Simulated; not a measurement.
Successive ionisation energies (eV) of one element, from differences of total energies of ions in their ground configurations, starting at charge 66: 4638.8, 4996.4, 5083.2, 5170.1, 5257.1, 5948.6, 6046.8, 6318.8, 6415.0, 9928.4, 10125.6, 10324.3, 10524.3, 10725.7, 10928.5, 11491.4, 11706.2, 11922.4, 12139.8, 12738.4, 12923.1, 13108.0. Method: Dirac Kohn-Sham, PBE, spin-unpolarised, spherical densities, finite nucleus; open shells fill j = l - 1/2 first; Fermi nuclear charge, rms radius 5.95 fm (estimated from 0.836 A^(1/3) + 0.57 fm); computed with a radial shooting solver on a logarithmic mesh with Libxc functionals. Which element is it?

Answer. Lawrencium (Z = 103). The first species listed is Lr66+ in [Kr] 4d1, the last Lr87+ in [Ne] 3s2 3p4.

Time and hardware: 23 timed runs behind this took 0.06 to 0.1 s of wall time each (median 0.07 s), on one thread (processor not recorded).
